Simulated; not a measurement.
Relaxation of the cluster ReC₆⁻ with RKS B3LYP-D4/def2-SVPD.

```sh
$ dft run in.yaml --threads 4 --pin off --events-out ev --progress --plain --max-ram 4787MiB
```

```yaml
crystal:
  periodic: [false, false, false]
  atoms:
    - {symbol: Re, position_ang: [-2.029240, -0.336480, -0.040530]}
    - {symbol: C, position_ang: [-0.692030, -1.746840, -0.133190]}
    - {symbol: C, position_ang: [0.574670, -1.338450, -0.094190]}
    - {symbol: C, position_ang: [1.512590, -0.435680, -0.021550]}
    - {symbol: C, position_ang: [-0.665400, 1.018890, 0.071090]}
    - {symbol: C, position_ang: [0.911060, 0.800840, 0.064680]}
    - {symbol: C, position_ang: [0.388350, 2.037730, 0.153700]}
basis:
  gaussian: {orbitals: def2-SVPD}
total_charge: -1
hamiltonian: {xc: {name: B3LYP}, dispersion: d4}
scf: {lower_state_search: "off"}
output: {orbitals: {seedname: orbitals}}
relax: {f_tol: 0.02, max_steps: 100}
```

It took 44 s on 4 threads of Arm Neoverse N1 on a shared host.

Positions (Å) and forces (eV/Å) at steps 1, 2, 3, 4, 5, 6, 7, 8, 10, 11 of 11:

```xyz
7
step=1 energy=-8340.3375 eV
Re   -2.029   -0.336   -0.041    4.896    0.436    0.079
C    -0.692   -1.747   -0.133   -1.248    1.079    0.066
C     0.575   -1.338   -0.094   -0.645   -0.203   -0.021
C     1.513   -0.436   -0.022   -0.535   -0.042   -0.009
C    -0.665    1.019    0.071   -3.066   -0.949   -0.103
C     0.911    0.801    0.065    0.468    0.861    0.076
C     0.388    2.038    0.154    0.129   -1.182   -0.088
7
step=2 energy=-8340.7895 eV
Re   -1.849   -0.331   -0.038   -0.262   -0.010   -0.004
C    -0.711   -1.801   -0.138   -0.701   -0.256   -0.022
C     0.537   -1.363   -0.097    0.601    1.160    0.089
C     1.456   -0.440   -0.022    0.101   -0.071   -0.008
C    -0.699    1.073    0.074   -1.631   -0.088   -0.018
C     0.881    0.812    0.066    1.496    0.536    0.056
C     0.386    2.050    0.154    0.396   -1.271   -0.093
7
step=3 energy=-8340.8975 eV
Re   -1.866   -0.332   -0.038   -0.158    0.095    0.006
C    -0.717   -1.782   -0.136   -0.176   -0.417   -0.032
C     0.539   -1.339   -0.095    0.074    0.722    0.054
C     1.474   -0.437   -0.022    0.094   -0.148   -0.011
C    -0.717    1.059    0.073   -1.526    0.272    0.010
C     0.900    0.808    0.066    1.602    0.374    0.042
C     0.386    2.023    0.152    0.091   -0.898   -0.068
7
step=4 energy=-8341.2046 eV
Re   -1.910   -0.336   -0.039   -0.855   -0.105   -0.013
C    -0.734   -1.729   -0.132    1.038   -1.093   -0.077
C     0.534   -1.263   -0.089   -0.052    0.318    0.025
C     1.557   -0.443   -0.022   -0.902   -0.399   -0.032
C    -0.830    1.043    0.070    0.192    2.301    0.173
C     1.001    0.797    0.066    1.825   -0.073    0.005
C     0.382    1.931    0.146   -1.245   -0.950   -0.081
7
step=5 energy=-8341.6554 eV
Re   -1.935   -0.327   -0.038   -0.344    0.099    0.005
C    -0.715   -1.712   -0.131    0.937   -0.030    0.003
C     0.542   -1.209   -0.085   -0.549   -0.514   -0.040
C     1.628   -0.480   -0.024   -0.458    0.358    0.025
C    -0.976    1.179    0.080   -0.003    0.138    0.011
C     1.156    0.779    0.066   -0.707    0.981    0.063
C     0.300    1.769    0.133    1.124   -1.031   -0.066
7
step=6 energy=-8341.5697 eV rejected
Re   -1.919   -0.327   -0.037    0.019   -0.079   -0.009
C    -0.690   -1.733   -0.135   -1.173   -0.209   -0.017
C     0.526   -1.224   -0.086    0.591    0.074    0.011
C     1.561   -0.447   -0.020    1.072   -1.091   -0.079
C    -0.969    1.191    0.083    0.165   -0.005   -0.010
C     1.149    0.801    0.067    2.048   -1.430   -0.084
C     0.342    1.738    0.128   -2.722    2.740    0.188
7
step=7 energy=-8341.6900 eV
Re   -1.931   -0.329   -0.039    0.079    0.001    0.026
C    -0.707   -1.732   -0.138   -0.131    0.051    0.013
C     0.525   -1.214   -0.085    0.194   -0.111   -0.006
C     1.594   -0.466   -0.017    0.020   -0.102   -0.035
C    -0.970    1.181    0.090    0.056    0.043   -0.067
C     1.170    0.801    0.065    0.006   -0.126    0.007
C     0.319    1.758    0.123   -0.225    0.244    0.063
7
step=8 energy=-8341.6940 eV
Re   -1.928   -0.325   -0.038    0.020    0.020    0.001
C    -0.706   -1.728   -0.133   -0.080    0.002    0.001
C     0.533   -1.226   -0.087    0.056   -0.021   -0.002
C     1.597   -0.470   -0.023   -0.054    0.118    0.008
C    -0.968    1.188    0.081   -0.049   -0.058   -0.005
C     1.156    0.794    0.067    0.126   -0.093   -0.006
C     0.318    1.768    0.132   -0.019    0.032    0.003
7
step=10 energy=-8341.6945 eV
Re   -1.929   -0.325   -0.038   -0.005   -0.004    0.000
C    -0.708   -1.728   -0.133   -0.001    0.000    0.000
C     0.534   -1.229   -0.087    0.002   -0.001   -0.001
C     1.594   -0.468   -0.023   -0.001    0.001    0.000
C    -0.969    1.186    0.081    0.021    0.009    0.001
C     1.160    0.796    0.067   -0.001    0.003    0.000
C     0.318    1.767    0.133   -0.015   -0.009   -0.001
7
step=11 energy=-8341.6945 eV
Re   -1.929   -0.325   -0.038    0.001   -0.001   -0.001
C    -0.708   -1.728   -0.133   -0.002    0.000    0.001
C     0.534   -1.229   -0.087    0.001    0.000    0.000
C     1.594   -0.468   -0.023    0.000   -0.002    0.000
C    -0.968    1.186    0.081    0.001    0.001    0.000
C     1.160    0.796    0.067    0.001    0.001    0.000
C     0.318    1.767    0.133   -0.002    0.000    0.000
```

In the def2 sets Re takes a core potential; there is no spin–orbit coupling. The structure comes from a short search, and lower isomers may exist.
